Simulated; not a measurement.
`B1C=C1` + `CC#CC(F)(F)F` → `FB1C=C1` + `CC#CC(F)F`  (formal exchange of groups at a B–H bond)

Program: an electronic-structure code. Geometries: PBE0-D4/def2-TZVP. ΔE: electronic, gas phase. CCSD(T)/CBS adds triple-zeta CCSD(T) − MP2 to the extrapolated MP2 energy (def2 sets, frozen cores). This one scheme is used for every species. Functionals use def2-TZVPP. B3LYP here is the variant with VWN-RPA as its local correlation; programs differ in this. HSE06 is defined as in plane-wave codes.

```tsv
level	ΔE (kcal/mol)	difference from CCSD(T)/CBS
LDA (SPW92)	-29.0	3.1
revPBE-D4	-30.8	1.3
B3LYP-D4	-32.3	-0.2
r2SCAN0-D4	-30.3	1.8
ωB97X-V	-29.7	2.4
HSE06	-30.8	1.3
CAM-B3LYP	-31.5	0.6
CCSD/def2-SVP	-30.3	1.8
CCSD/def2-TZVPP	-31.7	0.4
CCSD(T)/def2-TZVPP	-31.4	0.7
CCSD(T)/CBS	-32.1	0
```

Largest T1 diagnostic among the species: 0.012.

At CCSD(T), def2-SVP lies +2.2 kcal/mol from the extrapolated value and def2-TZVPP +0.7 kcal/mol. Leaving LDA and LC-ωPBE aside and taking each functional with its dispersion term where it has one, the values, not all of them listed here, spread over 2.7 kcal/mol, from BLYP-D4 to ωB97X-V. LDA lies +1.9 kcal/mol from PBE without D4.

CCSD(T)/CBS has its own doubt, a few kJ/mol and more with outer-core shells, so smaller differences from it don't rank the levels.

Wall times of runs on species here (6 to 10 atoms): LC-wPBE/def2-TZVPP single point (3 runs), 0.9 to 2.8 s each; CCSD(T)/def2-TZVPP single point (4 runs), 2.7 s to 5.6 min each. They ran on 2 to 4 threads of various AMD EPYC and Arm Neoverse processors. The hosts were shared, so the times are rough. The program was a development build.
